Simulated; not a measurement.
Values are calculated unless marked as measured or tabulated.
Bk II, configuration [Rn] 5f9 7s1 (the NIST ground configuration).

Code: a radial shooting solver on a logarithmic mesh with Libxc functionals. Model: Dirac Kohn-Sham, PBEsol, spin-unpolarised, spherical densities, point nucleus; open shells are shared between the two j in proportion to 2j + 1.

Energy parts (hartree):
| part | energy |
|---|---|
| total | -32221.2041 |
| kinetic | 40859.4691 |
| electron-nucleus | -84461.4026 |
| Hartree | 11902.0705 |
| exchange-correlation | -521.3411 |

Orbitals (lengths in bohr, moments of r in powers of bohr; r(max) is where P^2 peaks):
| orbital | occ. | eigenvalue (hartree) | r(max) | small-component weight |
|---|---|---|---|---|
| 1s1/2 | 2 | -4849.991 | 0.007335 | 1.45e-01 |
| 2s1/2 | 2 | -924.5688 | 0.04464 | 3.45e-02 |
| 2p1/2 | 2 | -892.6675 | 0.03137 | 3.46e-02 |
| 2p3/2 | 4 | -708.9210 | 0.04099 | 2.86e-02 |
| 3s1/2 | 2 | -237.4178 | 0.1264 | 1.19e-02 |
| 3p1/2 | 2 | -222.9870 | 0.1167 | 1.19e-02 |
| 3p3/2 | 4 | -180.0562 | 0.1357 | 1.01e-02 |
| 3d3/2 | 4 | -157.8304 | 0.1038 | 9.98e-03 |
| 3d5/2 | 6 | -149.4053 | 0.1088 | 9.55e-03 |
| 4s1/2 | 2 | -62.45997 | 0.2807 | 4.42e-03 |
| 4p1/2 | 2 | -55.87376 | 0.2762 | 4.31e-03 |
| 4p3/2 | 4 | -44.38019 | 0.3124 | 3.62e-03 |
| 4d3/2 | 4 | -34.09254 | 0.2993 | 3.41e-03 |
| 4d5/2 | 6 | -32.02266 | 0.3095 | 3.25e-03 |
| 4f5/2 | 6 | -18.46737 | 0.2598 | 2.91e-03 |
| 4f7/2 | 8 | -17.90417 | 0.2642 | 2.84e-03 |
| 5s1/2 | 2 | -14.33894 | 0.5748 | 1.50e-03 |
| 5p1/2 | 2 | -11.68338 | 0.5885 | 1.39e-03 |
| 5p3/2 | 4 | -8.78619 | 0.6617 | 1.14e-03 |
| 5d3/2 | 4 | -4.93320 | 0.7052 | 9.32e-04 |
| 5d5/2 | 6 | -4.50292 | 0.7286 | 8.76e-04 |
| 6s1/2 | 2 | -2.23389 | 1.213 | 3.59e-04 |
| 6p1/2 | 2 | -1.45958 | 1.320 | 2.84e-04 |
| 6p3/2 | 4 | -1.01256 | 1.534 | 2.01e-04 |
| 5f5/2 | 3.85714 | -0.39743 | 0.8900 | 4.29e-04 |
| 5f7/2 | 5.14286 | -0.34379 | 0.9090 | 4.04e-04 |
| 7s1/2 | 1 | -0.34026 | 3.145 | 4.56e-05 |

The highest occupied level is 7s1/2 at -9.259 eV. The density falls to 0.001 e/bohr^3 at r = 4.46 bohr. Summed over all electrons, <r^2> = 70.43 bohr^2, which gives a Langevin (diamagnetic) susceptibility term of -55.8 x 10^-6 cm^3/mol. For comparison, the ionisation energy in NIST's Atomic Spectra Database is 11.9 eV (semi-empirical). In exact Kohn-Sham theory the highest level is minus the ionisation energy, but local and semilocal functionals leave it too shallow, through self-interaction and a potential that decays too fast; potentials with the right tail come closer.

Beside tabulated values, note that spin-unpolarised runs miss the spin-polarisation part of the exchange energy of open shells.

The run behind this took 0.31 s of wall time on one thread (processor not recorded).
